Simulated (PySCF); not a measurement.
Isomers of C3H9PSi. Computed with PySCF, PBE0-D3(BJ)/def2-SVP geometry optimisation, gas phase. One conformer each; no zero-point energy, no entropy. No frequencies were run at this level. Point groups hold within 0.08 Å.

Question: Rank from lowest to highest electronic energy at this level (kcal/mol).
A. `[CH3:1][Si:2]1([PH2:3])[CH2:4][CH2:5]1` with C1–Si2–P3–H -48° and 46°
B. `[PH2:1][SiH2:2][CH:3]1[CH2:4][CH2:5]1` with H–P1–Si2–C3 -73° and -167°, P1–Si2–C3–C4 153°

Answer: A (0.0), B (4.9).

| SMILES | E (Eh) | E rel (kcal/mol) | dipole (D) | point group | A, B, C (MHz) |
| --- | --- | --- | --- | --- | --- |
| C[Si]1(P)CC1 | -749.89173 | 0.0 | 1.60 | – | 3852, 2303, 1675 |
| P[SiH2]C1CC1 | -749.88392 | 4.9 | 1.22 | C1 | 7110, 1492, 1335 |

How do the relative energies change in single points at B3LYP/pcSseg-1 (no added dispersion term) on the same geometries?

```
      SMILES  PBE0-D3(BJ)/def2-SVP (kcal/mol)  B3LYP/pcSseg-1 (kcal/mol)  shift
C[Si]1(P)CC1                              0.0                        0.0    0.0
P[SiH2]C1CC1                              4.9                        5.3   +0.4
```

Each column counts from its own lowest isomer. The order is unchanged; the largest shift is 0.4 kcal/mol.

As an exercise, what shares would exp(−E/RT) give at 2000 K from these electronic energies alone (no entropy, no degeneracies)?

RT = 3.974 kcal/mol: C[Si]1(P)CC1 77.4 %, P[SiH2]C1CC1 22.6 %.

Wall times with 14 atoms in the input: B3LYP/pcSseg-1 NMR shielding (2 runs), 11 to 12 s each; PBE0-D3(BJ)/def2-SVP geometry optimisation (2 runs), 21 to 45 s each. They ran on one thread of Arm Neoverse V2 or Intel Xeon Platinum 8488C. The times give a sense of scale, and aren't a controlled comparison. The hosts were shared, so the times are rough.
